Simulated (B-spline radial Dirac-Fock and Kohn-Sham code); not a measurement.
# Total and shell-resolved photoionisation of P¹¹⁺

System: P¹¹⁺ in the configuration [He] 2s2.

The run's input, task.json:

```json
{"items": [{
  "Z": 15,
  "q": 11,
  "cfg": [[1, 0, 2], [2, 0, 2]],
  "A": 31,
  "rrms": 3.1889,
  "do": ["binding", "quiet", "photo"],
  "hv": [85.0, 150, 300, 368.0, 1640.0, 2000, 4000, 5414.7, 6000, 8047.8, 8210.0, 9390.0, 15100.0, 40000, 61900.0, 189000.0]
}]}
```

Run with: `python xray_run.py task.json out`

Model: Dirac-Hartree-Slater photoionisation with all multipoles and Dirac-Fock thresholds. Program: a B-spline atomic structure program.

Computed thresholds (eV): K 2665.5, L1 555.7.

| photon energy (eV) | total (b) | K (%) | L (%) |
| --- | --- | --- | --- |
| 1640 | 19510 | – | 100.0 |
| 2000 | 12150 | – | 100.0 |
| 4000 | 28180 | 92.6 | 7.4 |
| 5414.7 | 12200 | 92.3 | 7.7 |
| 6000 | 9143 | 92.2 | 7.8 |
| 8047.8 | 3959 | 91.8 | 8.2 |
| 8210 | 3737 | 91.8 | 8.2 |
| 9390 | 2530 | 91.6 | 8.4 |
| 15100 | 616.3 | 91.4 | 8.6 |
| 40000 | 30.60 | 90.9 | 9.1 |
| 61900 | 7.669 | 90.8 | 9.2 |
| 189000 | 0.2182 | 90.6 | 9.4 |

Question: With what power of the photon energy does the total fall between 61900 and 189000 eV?

Answer: As E^-3.19. The non-relativistic Born limit for an s electron far above threshold is E^-3.5; near threshold and at relativistic energies the fall is slower.
